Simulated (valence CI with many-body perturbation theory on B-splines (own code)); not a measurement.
Sensitivity of CI+MBPT for Ac²⁴⁺

Computed by valence CI with perturbative core correlation (CI+MBPT): five valence electrons over a frozen Dirac-Fock core [Kr] 4d10 4f14, radial functions for each j: 6 s, 6 p, 5 d, 3 f, 1 g, with the one-electron correlation potential Σ1, the two-electron term Σ2, the three-electron term Σ3, Breit, model QED; selected CI, second order for the rest (own B-spline code, finite nucleus).

No measured spectrum was set against this ion. As an estimate, levels hold to about 250 cm⁻¹ or 0.2 % of their energy and the worst to 1 %, as in measured heavy ions of charge 2 to 7; those with d or f electrons hold less well. The list stops below the first excitations out of the core.

The reference run has the lowest level (5s^2 5p1/2^2 5p3/2) J=3/2 and an ionisation energy of 682.786 eV. Its largest variational space holds 10000 state functions.

Levels are named by their leading jj configuration (3d3/2^4 stands for four electrons in 3d with j = 3/2), which in mixed levels can hold well under half, so a name can repeat and another be missing.

Changed runs:
A. correlating orbitals by l 3 3 3 2 1 → 6 5 3 4 3; QED terms on → off
B. scale of Σ2 1 → 0.8; highest l in the core sums 6 → 7
C. averaging of valence orbitals over low configurations on → off; core polarisation of operators on → off
D. start configuration 5s2 5p3 → 5s2 5p4 (bad on purpose)

Excitation energies of the reference run in cm⁻¹, and shifts in cm⁻¹:

| Level | Reference | A | B | C |
| --- | --- | --- | --- | --- |
| (5s^2 5p1/2 5p3/2^2) J=3/2 | 404665 | -229 | -857 | +1.5 |
| (5s^2 5p1/2 5p3/2^2) J=5/2 | 429596 | -241 | -689 | +2.2 |
| (5s^2 5p1/2 5p3/2^2) J=1/2 | 461178 | -252 | -466 | +1.8 |
| (5s^2 5p1/2^2 5d3/2) J=3/2 | 757172 | +1023 | -400 | +14 |
| (5s^2 5p1/2^2 5d5/2) J=5/2 | 845406 | +1943 | -686 | +14 |
| (5s^2 5p3/2^3) J=3/2 | 870831 | -470 | -1323 | +2.9 |
| (5s 5p1/2^2 5p3/2^2) J=5/2 | 907234 | +3192 | -100 | +11 |
| (5s 5p1/2^2 5p3/2^2) J=1/2 | 956695 | +4299 | -275 | +3.7 |
| (5s 5p1/2^2 5p3/2^2) J=3/2 | 964807 | +4142 | +423 | +4.3 |
| Ionisation energy (eV) | 682.786 | +0.073 | -0.175 | +0.00092 |

Run D: It gave no result: the electrons of core and valence do not add up to the charge. The program said: "core and valence hold 66 electrons, the ion has 65".

Time and hardware: 4 of the runs behind this took 1.8 to 2.2 min of wall time each, on one thread of Arm Neoverse N1. The hosts were shared with other jobs, which can slow a run.
